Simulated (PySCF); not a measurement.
C₂H₇F₂NSi, SMILES N[SiH2]CC(F)F. Heavy atoms are numbered as in [NH2:1][SiH2:2][CH2:3][CH:4]([F:5])[F:6]. Hydrogens are named by the atom that carries them.

Geometry: B3LYP-D3(BJ)/def2-SVP. This is a generated structure with no PubChem entry under its InChIKey; it may be hypothetical. Other conformers were not sampled.

These are PBE/def2-TZVP (PySCF) values and carry that method's errors.

Atomic charges (e), one atom of each kind:

| atom | IAO | meta-Löwdin | Löwdin |
|---|---|---|---|
| N1 (NH2) | -0.84 | -0.72 | -0.27 |
| Si2 (SiH2) | 0.86 | 0.70 | 0.18 |
| C3 (CH2) | -0.61 | -0.50 | -0.39 |
| C4 (CH) | 0.43 | 0.44 | -0.52 |
| F5 | -0.30 | -0.29 | ? |
| H on N1 | 0.27 | 0.24 | 0.16 |
| H on Si2 | -0.12 | -0.09 | ? |
| H on C3 | 0.16 | 0.13 | ? |
| H on C4 | 0.14 | 0.11 | ? |

Question: Complete the blanks. (Estimate from the structure and the level; the computed values follow.)

Answer: 
- F5, Löwdin: 0.16
- H on Si2, Löwdin: -0.03
- H on C3, Löwdin: 0.15
- H on C4, Löwdin: 0.12

Computed Mayer and Wiberg (Löwdin basis) orders of the bonds:
| bond | Mayer | Wiberg |
|---|---|---|
| N1–Si2 | 1.17 | 1.55 |
| Si2–C3 | 0.91 | 1.09 |
| C3–C4 | 0.99 | 1.29 |
| C4–F5 | 1.10 | 1.72 |
| C4–F6 | 1.10 | 1.72 |
